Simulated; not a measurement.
Calculated with an electronic-structure code (gas phase, PBE0-D4/def2-TZVP geometries, no zero-point term in ΔE). CCSD(T)/CBS adds triple-zeta CCSD(T) − MP2 to the extrapolated MP2 energy (def2 sets, frozen cores). Functionals use def2-TZVPP. HSE06 is defined as in plane-wave codes. For Ga, Se outer-core shells are correlated without core-valence functions, which leaves a few kJ/mol of doubt a bond. Scalar relativity is left out up to krypton. One conformer a species, not always the lowest.

`[SeH]C1CO1` + `[CH3][GaH][CH3]` → `[CH3][Ga]([CH3])[SeH]` + `C1CO1`  (formal exchange of groups at the Se–C bond)

```json
{"level": "LDA (SPW92)", "ΔE (kJ/mol)": "-160.6"}
{"level": "r2SCAN-D4", "ΔE (kJ/mol)": "-170.7"}
{"level": "ωB97X-V", "ΔE (kJ/mol)": "-165.1"}
{"level": "ωB97M-V", "ΔE (kJ/mol)": "-166.1"}
{"level": "B2PLYP", "ΔE (kJ/mol)": "-170.3"}
{"level": "r2SCAN0", "ΔE (kJ/mol)": "-175.0"}
{"level": "HSE06", "ΔE (kJ/mol)": "-170.4"}
{"level": "CCSD/def2-TZVPP", "ΔE (kJ/mol)": "-170.9"}
```

(1) What does CCSD(T)/CBS give? (Estimate.)

Largest T1 diagnostic among the species: 0.011.

Results:

(1) The program gave: -172.6 kJ/mol. The listed levels differ from it by 12.0, 1.9, 7.5, 6.5, 2.3, -2.4, 2.2, 1.7 kJ/mol.

From PBE to PBE0 (25 % exact exchange), in def2-TZVPP and without D4, ΔE moves by −6.2 kJ/mol. Leaving LDA and LC-ωPBE aside and taking each functional with its dispersion term where it has one, the values, not all of them listed here, spread over 17.6 kJ/mol, from BHLYP-D4 to B97M-V. LDA lies +3.5 kJ/mol from PBE without D4.

CCSD(T)/CBS has its own doubt, a few kJ/mol and more with outer-core shells, so smaller differences from it don't rank the levels.

Wall-clock times of runs on species here (7 to 11 atoms): LC-wPBE/def2-TZVPP single point, 1.4 s on 2 threads; r2SCAN-D4/def2-TZVPP single point (4 runs), 1.4 to 6.5 s each on 2 to 4 threads; wB97M-V/def2-TZVPP single point (4 runs), 3.7 to 16 s each on 2 to 4 threads; PBE0-D4/def2-TZVP vibrational analysis (4 runs), 15 s to 3.7 min each on 2 to 4 threads. They ran on AMD EPYC 9R45 or Arm Neoverse V2 (where recorded). Some hosts were shared with other jobs. The program was a development build.
